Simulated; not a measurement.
Results of a calculation; reference values are marked as such.
Species: Ce XLI. Configuration: [Ar] (the NIST ground configuration). Code: a radial shooting solver on a logarithmic mesh with Libxc functionals. Model: scalar-relativistic Kohn-Sham, PBE, spin-polarised, spherical densities, finite nucleus; Fermi nuclear charge, rms radius 4.8771 fm.

Unscreened Slater integrals over Kohn-Sham orbitals (hartree). They are taken over the spin-up orbitals. Empty in this configuration: 3d.

| integral | value |
|---|---|
| F0(3p,3p) | 3.5971 |
| F2(3p,3p) | 1.8067 |
| F0(3p,3s) | 3.5423 |
| G1(3p,3s) | 2.2949 |
| F0(3p,2p) | 4.7630 |
| F2(3p,2p) | 1.2096 |
| G0(3p,2p) | 0.48136 |
| G2(3p,2p) | 0.53100 |
| F0(3p,2s) | 4.6256 |
| G1(3p,2s) | 0.38122 |
| F0(3p,3d) | 3.7777 |
| F2(3p,3d) | 1.8154 |
| G1(3p,3d) | 1.9152 |
| G3(3p,3d) | 1.2893 |
| F0(3s,3s) | 3.4991 |
| F0(3s,2p) | 4.5849 |
| G1(3s,2p) | 0.47118 |
| F0(3s,2s) | 4.4912 |
| G0(3s,2s) | 0.37777 |
| F0(3s,3d) | 3.7174 |
| G2(3s,3d) | 1.4449 |
| F0(2p,2p) | 9.9738 |
| F2(2p,2p) | 4.7348 |
| F0(2p,2s) | 9.1799 |
| G1(2p,2s) | 5.2234 |
| F0(2p,3d) | 5.1698 |
| F2(2p,3d) | 1.5779 |
| G1(2p,3d) | 1.4823 |
| G3(2p,3d) | 0.85521 |
| F0(2s,2s) | 8.6790 |
| F0(2s,3d) | 5.1062 |
| G2(2s,3d) | 1.3666 |
| F0(3d,3d) | 4.0893 |
| F2(3d,3d) | 2.1177 |
| F4(3d,3d) | 1.3709 |

The calculation behind this needed 0.12 s on one thread (processor not recorded).
